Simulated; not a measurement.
Reaction (substitution at a C–C bond): `C#CC#N` + `C[SeH]` → `C#C[Se]C` + `C#N`

Gas-phase electronic energies from the program, PBE0-D4/def2-TZVP geometries. CCSD(T)/CBS is the MP2 limit (def2-TZVPP, def2-QZVPP) plus CCSD(T) − MP2 in def2-TZVPP, frozen cores. This one scheme is used for every species. Functionals use def2-TZVPP. B3LYP here is the variant with VWN-RPA as its local correlation; programs differ in this. HSE06 is defined as in plane-wave codes. For Se outer-core shells are correlated without core-valence functions, which leaves a few kJ/mol of doubt a bond. Scalar relativity is left out up to krypton.

| level | ΔE (kJ/mol) | difference from CCSD(T)/CBS |
| --- | --- | --- |
| LDA (SPW92) | 41.3 | 24.8 |
| PBE-D4 | 33.8 | 17.3 |
| revPBE-D4 | 31.2 | 14.7 |
| BLYP-D4 | 32.9 | 16.4 |
| B97M-V | 37.4 | 20.9 |
| PBE0-D4 | 28.8 | 12.3 |
| B3LYP-D4 | 29.6 | 13.1 |
| r2SCANh-D4 | 31.3 | 14.8 |
| r2SCAN0-D4 | 28.3 | 11.8 |
| HSE06-D4 | 29.3 | 12.8 |
| BHLYP-D4 | 23.7 | 7.2 |
| CAM-B3LYP-D4 | 25.4 | 8.9 |
| ωB97X-V | 17.9 | 1.4 |
| ωB97M-V | 17.3 | 0.8 |
| B2PLYP | 26.8 | 10.3 |
| PBE-QIDH | 22.6 | 6.1 |
| PBE | 36.5 | 20.0 |
| revPBE | 35.8 | 19.3 |
| BLYP | 38.3 | 21.8 |
| r2SCAN | 34.1 | 17.6 |
| PBE0 | 31.2 | 14.7 |
| B3LYP | 34.1 | 17.6 |
| r2SCAN0 | 29.2 | 12.7 |
| BHLYP | 28.1 | 11.6 |
| CAM-B3LYP | 28.1 | 11.6 |
| LC-ωPBE | 20.2 | 3.7 |
| RPA@PBE/def2-TZVPP | 13.1 | -3.4 |
| HF/def2-SVP | 30.6 | 14.1 |
| CCSD/def2-SVP | 31.4 | 14.9 |
| CCSD(T)/def2-SVP | 32.6 | 16.1 |
| MP2/def2-TZVPP | 16.9 | 0.4 |
| SCS-MP2/def2-TZVPP | 16.3 | -0.2 |
| CCSD/def2-TZVPP | 15.4 | -1.1 |
| CCSD(T)/def2-TZVPP | 16.4 | -0.1 |
| HF/def2-QZVPP | 18.8 | 2.3 |
| MP2/def2-QZVPP | 16.9 | 0.4 |
| SCS-MP2/def2-QZVPP | 16.3 | -0.2 |
| HF/CBS(def2) | 18.7 | 2.2 |
| MP2/CBS(def2) | 17.0 | 0.5 |
| CCSD/CBS(def2) | 15.5 | -1.0 |
| CCSD(T)/CBS | 16.5 | 0 |

Largest T1 diagnostic among the species: 0.015.

From PBE to PBE0 (25 % exact exchange), in def2-TZVPP and without D4, ΔE moves by −5.3 kJ/mol. Leaving LDA and LC-ωPBE aside and taking each functional with its dispersion term where it has one, the values spread over 20.1 kJ/mol, from ωB97M-V to B97M-V. LDA lies +4.8 kJ/mol from PBE without D4. The D4 term adds −4.4 kJ/mol with B3LYP and −2.4 kJ/mol with PBE0; it sums over pairs of atoms, weighted by their polarisabilities, and B3LYP, whose exchange is more repulsive, gets the larger term.

CCSD(T)/CBS has its own doubt, a few kJ/mol and more with outer-core shells, so smaller differences from it don't rank the levels.

Wall times of runs on species here (3 to 8 atoms): revPBE-D4/def2-TZVPP single point (4 runs), 0.25 to 2.4 s each; CCSD(T)/def2-SVP single point (4 runs), 0.25 to 6 s each; HSE06-D4/def2-TZVPP single point, 2.7 s; r2SCANh-D4/def2-TZVPP single point (4 runs), 0.65 to 6 s each; wB97M-V/def2-TZVPP single point (4 runs), 0.95 to 14 s each; PBE0-D4/def2-TZVP vibrational analysis (4 runs), 3.6 s to 2.3 min each. They ran on 2 threads of Arm Neoverse V1 (where recorded). Some hosts were shared, so the times are rough. The program was a development build.
